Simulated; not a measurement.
Isoelectronic series with 8 electrons, all held in the configuration [He] 2s2 2p4, which need not be the ground one along the series. Method: Dirac Kohn-Sham, BLYP, spin-unpolarised, spherical densities, finite nucleus; open shells are shared between the two j in proportion to 2j + 1; Fermi nuclear charge, rms radius of each element as measured or else 0.836 A^(1/3) + 0.57 fm; computed with a radial shooting solver on a logarithmic mesh with Libxc functionals. Total energies (hartree) and orbital eigenvalues (eV) (* marks an orbital that is empty in some or all of the ions):

| ion | E (hartree) | 3p3/2* | 3p1/2* | 3s1/2* | 2p3/2 | 2p1/2 |
|---|---|---|---|---|---|---|
| Zr32+ | -2632.26511 | -1710.794 | -1734.948 | -1789.879 | -4042.311 | -4136.879 |
| Rh37+ | -3380.44944 | -2263.725 | -2304.877 | -2369.362 | -5309.576 | -5467.884 |
| Sn42+ | -4230.36362 | -2895.327 | -2961.539 | -3035.983 | -6751.490 | -7002.639 |
| Cs47+ | -5186.0401 | -3606.471 | -3708.332 | -3793.186 | -8369.411 | -8751.312 |
| Nd52+ | -6252.2913 | -4398.144 | -4549.320 | -4645.092 | -10164.88 | -10726.14 |
| Tb57+ | -7434.8295 | -5271.454 | -5489.360 | -5596.613 | -12139.65 | -12941.82 |
| Yb62+ | -8740.4382 | -6227.632 | -6534.272 | -6653.595 | -14295.64 | -15416.14 |
| Re67+ | -10177.4574 | -7268.036 | -7691.056 | -7823.141 | -16634.98 | -18170.63 |
| Hg72+ | -11755.6939 | -8394.154 | -8968.193 | -9113.695 | -19160.03 | -21231.67 |
| At77+ | -13487.2582 | -9607.610 | -10376.06 | -10535.60 | -21873.34 | -24631.87 |
| Th82+ | -15386.3539 | -10910.18 | -11927.49 | -12101.16 | -24777.69 | -28412.01 |
| Am87+ | -17471.9966 | -12303.76 | -13638.67 | -13826.34 | -27876.06 | -32624.20 |
| Fm92+ | -19768.1501 | -13790.42 | -15530.35 | -15731.21 | -31171.62 | -37336.29 |
| Db97+ | -22302.9309 | -15372.44 | -17629.53 | -17839.75 | -34667.87 | -42638.03 |
| Ds102+ | -25114.7462 | -17052.24 | -19972.43 | -20183.70 | -38368.45 | -48652.45 |
| Mc107+ | -28255.4752 | -18832.48 | -22609.13 | -22804.91 | -42277.19 | -55553.89 |

Timing: 16 timed runs behind this needed 0.04 to 0.05 s of wall time each (median 0.04 s), on one thread (processor not recorded).
